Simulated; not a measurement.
**Nudged elastic band run: BCl2H5OSi**

The input (input.yaml):

```yaml
crystal:
  periodic: [false, false, false]
  atoms:
    - { symbol: B, position_ang: [-0.110404, -0.112853, 0.187072] }
    - { symbol: Cl, position_ang: [0.338247, 0.650059, 1.788395] }
    - { symbol: H, position_ang: [0.724438, -0.035827, -0.64589] }
    - { symbol: Cl, position_ang: [-1.78126, 0.324862, -0.427741] }
    - { symbol: O, position_ang: [-0.188272, -1.689892, 0.566431] }
    - { symbol: Si, position_ang: [-0.836085, -2.929487, -0.450885] }
    - { symbol: H, position_ang: [-0.207379, -4.160805, 0.045573] }
    - { symbol: H, position_ang: [-2.290922, -2.987333, -0.3001] }
    - { symbol: H, position_ang: [-0.396412, -2.56857, -1.795804] }
    - { symbol: H, position_ang: [-0.226752, -1.794654, 1.52415] }
basis:
  gaussian: { orbitals: "6-31G*" }
hamiltonian:
  xc: { name: BHLYP }
neb:
  order_check: false
  images: 5
  f_tol: 0.03
  max_iterations: 60
  final_atoms:
    - { symbol: B, position_ang: [-0.71508579, -0.07281432, -0.41027972] }
    - { symbol: Cl, position_ang: [1.39796947, -1.14145661, 2.78616501] }
    - { symbol: H, position_ang: [-0.29337232, 0.8958621, 0.11615081] }
    - { symbol: Cl, position_ang: [-1.69503423, 0.12301662, -1.87048156] }
    - { symbol: O, position_ang: [-0.45844205, -1.28814584, 0.08566704] }
    - { symbol: Si, position_ang: [-0.8924269, -2.8440771, -0.40183742] }
    - { symbol: H, position_ang: [-0.27755226, -3.73687675, 0.58670673] }
    - { symbol: H, position_ang: [-2.35615321, -2.96806321, -0.38284835] }
    - { symbol: H, position_ang: [-0.35559256, -3.09881825, -1.74534656] }
    - { symbol: H, position_ang: [0.67088886, -1.17312664, 1.72730501] }
  initial_path:
    images:
      - { positions_ang: [[-0.110404, -0.112853, 0.187072], [0.338247, 0.650059, 1.788395], [0.724438, -0.035827, -0.64589], [-1.78126, 0.324862, -0.427741], [-0.188272, -1.689892, 0.566431], [-0.836085, -2.929487, -0.450885], [-0.207379, -4.160805, 0.045573], [-2.290922, -2.987333, -0.3001], [-0.396412, -2.56857, -1.795804], [-0.226752, -1.794654, 1.52415]] }
      - { positions_ang: [[-0.0723715, -0.0757214, 0.12227494], [0.23711508, 0.43300602, 1.92641705], [0.82485804, -0.02539977, -0.63618934], [-1.72752375, 0.21759661, -0.5899999], [-0.19629604, -1.66280414, 0.55603437], [-0.84839466, -2.90422587, -0.42690116], [-0.16347177, -4.12853163, -0.03713843], [-2.27488625, -3.02690331, -0.18041229], [-0.55617198, -2.53727349, -1.79350177], [-0.19765818, -1.59424303, 1.55061752]] }
      - { positions_ang: [[-0.034339, -0.03858979, 0.05747788], [0.13598316, 0.21595305, 2.0644391], [0.92527809, -0.01497254, -0.62648867], [-1.6737875, 0.11033122, -0.75225879], [-0.20432008, -1.63571628, 0.54563773], [-0.86070432, -2.87896473, -0.40291731], [-0.11956454, -4.09625827, -0.11984986], [-2.2588505, -3.06647362, -0.06072458], [-0.71593195, -2.50597698, -1.79119954], [-0.16856435, -1.39383206, 1.57708505]] }
      - { positions_ang: [[0.0036935, -0.00145819, -0.00731918], [0.03485123, -0.00109993, 2.20246114], [1.02569813, -0.00454531, -0.61678801], [-1.62005125, 0.00306584, -0.91451769], [-0.21234412, -1.60862842, 0.5352411], [-0.87301398, -2.8537036, -0.37893347], [-0.07565731, -4.0639849, -0.20256129], [-2.24281475, -3.10604392, 0.05896313], [-0.87569193, -2.47468046, -1.78889731], [-0.13947053, -1.19342109, 1.60355257]] }
      - { positions_ang: [[-0.23589959, -0.02524357, -0.14163936], [0.48922398, -0.38121883, 2.3970291], [0.58600798, 0.29559049, -0.37247507], [-1.64504558, 0.04304943, -1.23317231], [-0.29437676, -1.50180089, 0.38538308], [-0.87948495, -2.85049477, -0.38656812], [-0.14295563, -3.95494885, 0.06052805], [-2.28059424, -3.06005035, -0.08830736], [-0.70232548, -2.68272639, -1.77438039], [0.13064927, -1.18665628, 1.64480339]] }
      - { positions_ang: [[-0.47549269, -0.04902894, -0.27595954], [0.94359672, -0.76133772, 2.59159705], [0.14631783, 0.5957263, -0.12816213], [-1.6700399, 0.08303303, -1.55182694], [-0.3764094, -1.39497337, 0.23552506], [-0.88595593, -2.84728593, -0.39420277], [-0.21025394, -3.8459128, 0.32361739], [-2.31837372, -3.01405678, -0.23557786], [-0.52895902, -2.89077232, -1.75986348], [0.40076906, -1.17989146, 1.6860542]] }
      - { positions_ang: [[-0.71508579, -0.07281432, -0.41027972], [1.39796947, -1.14145661, 2.78616501], [-0.29337232, 0.8958621, 0.11615081], [-1.69503423, 0.12301662, -1.87048156], [-0.45844205, -1.28814584, 0.08566704], [-0.8924269, -2.8440771, -0.40183742], [-0.27755226, -3.73687675, 0.58670673], [-2.35615321, -2.96806321, -0.38284835], [-0.35559256, -3.09881825, -1.74534656], [0.67088886, -1.17312664, 1.72730501]] }
```

Launched with:

```bash
$ dft run input.yaml --threads 2 --pin off --max-ram 3072MiB --backend cpu --events-out ev --progress --plain --runs-dir out
```

Output, in part (warnings, iteration lines, the closing report on the highest movable image, with atoms numbered from 0):

```
NEB end point (image 0): max|allowed force component| = 1.567e-2 eV/Å (the criterion of neb.relax_end_points is 1.000e-2)
NEB end point (image 6): max|allowed force component| = 8.415e-3 eV/Å (the criterion of neb.relax_end_points is 1.000e-2)
NEB iter   1: max|band force component| = 1.437e1 eV/Å  barrier→ = 4.2185 eV  barrier← = 4.5966 eV  Δτ_max = 0.2000 Å  (175 SCF iters)
NEB iter   2: max|band force component| = 4.864e0 eV/Å  barrier→ = 2.0942 eV  barrier← = 2.4724 eV  Δτ_max = 0.2000 Å  (150 SCF iters)
NEB iter   3: max|band force component| = 1.632e0 eV/Å  barrier→ = 1.4012 eV  barrier← = 1.7793 eV  Δτ_max = 0.1965 Å  (146 SCF iters)
NEB iter   4: max|band force component| = 3.418e0 eV/Å  barrier→ = 1.0829 eV  barrier← = 1.4611 eV  Δτ_max = 0.1016 Å  (146 SCF iters)
NEB iter   5: max|band force component| = 1.686e0 eV/Å  barrier→ = 0.6667 eV  barrier← = 1.0448 eV  Δτ_max = 0.1013 Å  (150 SCF iters)
NEB iter   6: max|band force component| = 1.222e0 eV/Å  barrier→ = 0.6859 eV  barrier← = 1.0640 eV  Δτ_max = 0.0999 Å  (148 SCF iters)
NEB iter   7: max|band force component| = 1.220e0 eV/Å  barrier→ = 0.5812 eV  barrier← = 0.9593 eV  Δτ_max = 0.1014 Å  (148 SCF iters)
NEB iter   8: max|band force component| = 8.919e-1 eV/Å  barrier→ = 0.4495 eV  barrier← = 0.8276 eV  Δτ_max = 0.1013 Å  (148 SCF iters)
NEB iter   9: max|band force component| = 7.534e-1 eV/Å  barrier→ = 0.3447 eV  barrier← = 0.7228 eV  CI = image 2  Δτ_max = 0.1968 Å  (147 SCF iters)
NEB iter  10: max|band force component| = 1.641e0 eV/Å  barrier→ = 0.7937 eV  barrier← = 1.1718 eV  CI = image 2  Δτ_max = 0.1931 Å  (143 SCF iters)
NEB iter  11: max|band force component| = 1.205e0 eV/Å  barrier→ = 1.0964 eV  barrier← = 1.4745 eV  CI = image 2  Δτ_max = 0.0989 Å  (148 SCF iters)
NEB iter  12: max|band force component| = 1.237e0 eV/Å  barrier→ = 1.0776 eV  barrier← = 1.4557 eV  CI = image 2  Δτ_max = 0.0497 Å  (144 SCF iters)
NEB iter  13: max|band force component| = 4.765e-1 eV/Å  barrier→ = 1.0457 eV  barrier← = 1.4238 eV  CI = image 2  Δτ_max = 0.0918 Å  (143 SCF iters)
NEB iter  14: max|band force component| = 1.807e-1 eV/Å  barrier→ = 1.0108 eV  barrier← = 1.3889 eV  CI = image 2  Δτ_max = 0.0664 Å  (146 SCF iters)
NEB iter  15: max|band force component| = 1.006e-1 eV/Å  barrier→ = 1.0014 eV  barrier← = 1.3795 eV  CI = image 2  Δτ_max = 0.0520 Å  (138 SCF iters)
NEB iter  16: max|band force component| = 9.220e-2 eV/Å  barrier→ = 0.9991 eV  barrier← = 1.3772 eV  CI = image 2  Δτ_max = 0.0263 Å  (137 SCF iters)
NEB iter  17: max|band force component| = 8.377e-2 eV/Å  barrier→ = 0.9975 eV  barrier← = 1.3756 eV  CI = image 2  Δτ_max = 0.0131 Å  (132 SCF iters)
NEB iter  18: max|band force component| = 8.021e-2 eV/Å  barrier→ = 0.9973 eV  barrier← = 1.3754 eV  CI = image 2  Δτ_max = 0.0131 Å  (129 SCF iters)
NEB iter  19: max|band force component| = 6.807e-2 eV/Å  barrier→ = 0.9972 eV  barrier← = 1.3753 eV  CI = image 2  Δτ_max = 0.0131 Å  (121 SCF iters)
NEB iter  20: max|band force component| = 1.006e-1 eV/Å  barrier→ = 0.9971 eV  barrier← = 1.3752 eV  CI = image 2  Δτ_max = 0.0065 Å  (128 SCF iters)
NEB iter  21: max|band force component| = 2.508e-2 eV/Å  barrier→ = 0.9970 eV  barrier← = 1.3751 eV  CI = image 2  Δτ_max = 0.0000 Å  (243 SCF iters)
Total energy: -35726.89566720 eV, -1312.9391992099 hartree
Atom 0 at    -0.077904    -0.197199    -0.107083 Å, force     0.003918     0.009328     0.000551 eV/Å
Atom 1 at    -0.129275    -0.037045     2.241164 Å, force     0.000400    -0.001413    -0.001608 eV/Å
Atom 2 at     0.922914     0.381983    -0.300917 Å, force    -0.003121    -0.000635    -0.000945 eV/Å
Atom 3 at    -1.580056     0.355310    -0.844399 Å, force     0.000128    -0.001171     0.000408 eV/Å
Atom 4 at     0.009438    -1.621940     0.196849 Å, force    -0.007661    -0.010864    -0.013791 eV/Å
Atom 5 at    -0.886856    -2.954215    -0.401605 Å, force     0.005391     0.008229     0.006458 eV/Å
Atom 6 at    -0.172627    -4.126329     0.113865 Å, force    -0.000201    -0.000388     0.001616 eV/Å
Atom 7 at    -2.257677    -2.895002     0.114283 Å, force    -0.001110     0.000085    -0.001519 eV/Å
Atom 8 at    -0.837102    -2.874392    -1.863770 Å, force     0.000989    -0.001130    -0.001262 eV/Å
Atom 9 at     0.034345    -1.335670     1.342815 Å, force     0.001268    -0.002040     0.010093 eV/Å
Dipole moment:    -0.026207    -0.842508    -0.512215 e Å
```

The run converged. Neighbouring images differ by up to 1.2 eV, so the band resolves the path poorly. A vibrational analysis at the climbing image gives one clearly imaginary mode, 1308i cm⁻¹: a first-order saddle point. The orbitals stay closed-shell, which can raise the energy where a bond breaks towards radicals; this wasn't checked here.

Final band (atoms are numbered from 1 in the order of the input):

```csv
image,path coordinate (Å),energy (eV),B1–Cl2 (Å),O5–H10 (Å),Cl2–H10 (Å)
0,0.00,0.00,1.83,0.96,2.52
1,1.05,0.01,1.83,0.96,2.54
2,2.11,1.00,2.35,1.18,1.59
3,3.09,-0.21,3.18,2.02,1.28
4,4.08,-0.33,3.72,2.10,1.28
5,5.06,-0.37,3.92,2.02,1.28
6,6.05,-0.38,3.98,2.00,1.28
```

The run took 3 min on 2 threads of Intel(R) Xeon(R) 6975P-C (Granite Rapids), on a shared host, peak memory 0.24 GiB.
